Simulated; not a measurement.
The numbers below are computed, except where a source is named.
The rutherfordium ion Rf4+, configuration [Rn] 5f13.5 7p0.5 (fractional occupations, a model configuration).

Level of theory: Dirac Kohn-Sham, SOGGA, spin-unpolarised, spherical densities, point nucleus; open shells fill j = l - 1/2 first (a radial shooting solver on a logarithmic mesh with Libxc functionals).

Energy parts (eV):
| part | energy |
|---|---|
| total | -1054873.03 |
| kinetic | 1415484.92 |
| electron-nucleus | -2834908.37 |
| Hartree | 380757.22 |
| exchange-correlation | -16206.81 |

Orbitals (lengths in bohr, moments of r in powers of bohr; r(max) is where P^2 peaks; r(90%) holds 90 % of the orbital's charge):
| orbital | occ. | eigenvalue (eV) | r(90%) | <1/r> | r(max) | <r> | small-component weight |
|---|---|---|---|---|---|---|---|
| 1s1/2 | 2 | -157779.5 | 0.0211 | 158.3 | 0.006310 | 0.01119 | 1.72e-01 |
| 2s1/2 | 2 | -30988.53 | 0.0739 | 41.23 | 0.03964 | 0.04610 | 4.16e-02 |
| 2p1/2 | 2 | -29968.10 | 0.0632 | 40.97 | 0.02710 | 0.03660 | 4.18e-02 |
| 2p3/2 | 4 | -22761.32 | 0.0792 | 26.31 | 0.03778 | 0.04864 | 3.32e-02 |
| 3s1/2 | 2 | -8146.523 | 0.180 | 14.67 | 0.1131 | 0.1211 | 1.45e-02 |
| 3p1/2 | 2 | -7688.734 | 0.172 | 14.51 | 0.1038 | 0.1130 | 1.45e-02 |
| 3p3/2 | 4 | -5975.332 | 0.202 | 10.61 | 0.1247 | 0.1345 | 1.19e-02 |
| 3d3/2 | 4 | -5298.760 | 0.179 | 10.51 | 0.09488 | 0.1151 | 1.18e-02 |
| 3d5/2 | 6 | -4981.460 | 0.187 | 9.846 | 0.1002 | 0.1211 | 1.12e-02 |
| 4s1/2 | 2 | -2251.071 | 0.374 | 6.266 | 0.2505 | 0.2607 | 5.51e-03 |
| 4p1/2 | 2 | -2038.929 | 0.374 | 6.135 | 0.2456 | 0.2575 | 5.40e-03 |
| 4p3/2 | 4 | -1565.543 | 0.429 | 4.800 | 0.2846 | 0.2978 | 4.42e-03 |
| 4d3/2 | 4 | -1244.305 | 0.429 | 4.631 | 0.2709 | 0.2904 | 4.20e-03 |
| 4d5/2 | 6 | -1162.675 | 0.445 | 4.395 | 0.2814 | 0.3017 | 3.98e-03 |
| 4f5/2 | 6 | -739.3478 | 0.433 | 4.167 | 0.2329 | 0.2827 | 3.63e-03 |
| 4f7/2 | 8 | -716.1517 | 0.440 | 4.079 | 0.2374 | 0.2880 | 3.54e-03 |
| 5s1/2 | 2 | -566.5277 | 0.739 | 2.862 | 0.5054 | 0.5248 | 1.98e-03 |
| 5p1/2 | 2 | -477.3177 | 0.765 | 2.741 | 0.5143 | 0.5387 | 1.86e-03 |
| 5p3/2 | 4 | -350.1505 | 0.883 | 2.224 | 0.5905 | 0.6221 | 1.48e-03 |
| 5d3/2 | 4 | -223.0349 | 0.974 | 2.008 | 0.6196 | 0.6725 | 1.25e-03 |
| 5d5/2 | 6 | -204.5054 | 1.01 | 1.911 | 0.6427 | 0.7000 | 1.16e-03 |
| 6s1/2 | 2 | -119.6233 | 1.60 | 1.208 | 1.043 | 1.131 | 5.05e-04 |
| 6p1/2 | 2 | -91.5647 | 1.77 | 1.088 | 1.119 | 1.236 | 4.19e-04 |
| 6p3/2 | 4 | -69.6902 | 2.11 | 0.8779 | 1.324 | 1.473 | 2.94e-04 |
| 5f5/2 | 6 | -61.7805 | 1.41 | 1.447 | 0.7335 | 0.9092 | 7.08e-04 |
| 5f7/2 | 7.5 | -58.7069 | 1.46 | 1.406 | 0.7489 | 0.9344 | 6.75e-04 |
| 6d3/2 | 0 | -38.9600 | 2.84 | 0.6545 | 1.659 | 1.932 | 1.64e-04 |
| 7s1/2 | 0 | -37.3191 | 3.59 | 0.5036 | 2.366 | 2.553 | 1.08e-04 |
| 6d5/2 | 0 | -37.1434 | 2.96 | 0.6230 | 1.737 | 2.020 | 1.50e-04 |
| 7p1/2 | 0.5 | -30.2418 | 4.09 | 0.4416 | 2.682 | 2.896 | 8.60e-05 |
| 7p3/2 | 0 | -26.2067 | 4.64 | 0.3831 | 3.114 | 3.309 | 6.94e-05 |

The highest occupied level is 7p1/2 at -30.242 eV. The configuration is held as typed, so some empty levels lie below it. The density falls to 0.001 e/bohr^3 at r = 3.59 bohr. Summed over all electrons, <r^2> = 46.11 bohr^2, which gives a Langevin (diamagnetic) susceptibility term of -36.5 x 10^-6 cm^3/mol.

The calculation behind this took 0.33 s on one thread (processor not recorded).
